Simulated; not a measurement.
The numbers below are computed, except where a source is named.
Polarisability of neutral einsteinium, [Rn] 5f11 7s2, at imaginary frequency. Level of theory: scalar-relativistic Kohn-Sham, exchange-only LDA, spin-polarised, spherical densities, finite nucleus; open shells are filled with parallel spins first (spin-orbit coupling, left out, can overturn this in heavy ions); Fermi nuclear charge, rms radius 5.85 fm (estimated from 0.836 A^(1/3) + 0.57 fm) (a radial shooting solver on a logarithmic mesh with Libxc functionals). Response by self-consistent Sternheimer equations with the Hartree and adiabatic exchange-only LDA kernel, the relativistic mass of each level held fixed and spin-orbit coupling left out.

w (hartree),alpha1(iw) (bohr^3)
0.00266,126.4
0.0143,125.0
0.0360,118.0
0.0697,100.4
0.118,74.26
0.186,48.98
0.280,30.62
0.413,19.15
0.605,12.29
0.892,8.010
1.35,5.083
2.12,2.964
3.59,1.481
6.94,0.5593
17.5,0.1232

Static values: alpha1 = 126.4 bohr^3 (18.73 angstrom^3; uncoupled 237.2). C6 = 1825, triple-dipole C9 = 161900 atomic units. One-pole (London) frequency 4 C6 / (3 alpha1^2) = 0.152 hartree, against 0.090 for minus the highest occupied eigenvalue. Recommended static value: 118 bohr^3 (Schwerdtfeger and Nagle, 2023 table).

Run time: the run behind this needed 2.3 s of wall time on one thread (processor not recorded).
